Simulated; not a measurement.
The numbers below are computed, except where a source is named.
These are the eigenvalues of the occupied orbitals of an atom or ion with whole-number occupations (eV). Code: a radial shooting solver on a logarithmic mesh with Libxc functionals. Model: scalar-relativistic Kohn-Sham, PBE, spin-polarised, spherical densities, point nucleus.

1s down: -132395.8
1s up: -132395.8
2s up: -25287.16
2s down: -25287.14
2p up: -20562.74
2p down: -20562.72
3s up: -6509.263
3s down: -6508.501
3p up: -5215.555
3p down: -5214.747
3d up: -4191.858
3d down: -4191.224
4s up: -1726.332
4s down: -1725.846
4p up: -1305.110
4p down: -1304.713
4d up: -915.5858
4d down: -915.1412
4f up: -514.3411
4f down: -513.6178
5s up: -410.7855
5s down: -408.4246
5p up: -277.6879
5p down: -274.6182
5d up: -146.8329
5d down: -143.1824
6s up: -78.5549
6s down: -75.2150
6p up: -46.3352
6p down: -43.8961
5f up: -28.0060
5f down: -24.4100
6f up: -6.4344

Which element is it, and in what charge state? The configuration may be excited. Open shells, if any, are filled with parallel spins first.

Answer. Z = 97, berkelium, charge +2: Bk2+ in [Rn] 5f8 6f1. The list shows which subshells hold electrons but not how many an open one holds; the 1s level, -4865.5 hartree, gives Z - s = 98.6 by -(Z - s)^2/2, which with screening and relativity narrows Z to a few neighbours, and the depths of the outer levels then fix element, charge and occupations together.

Run time: the run behind this needed 0.44 s of wall time on one thread (processor not recorded).
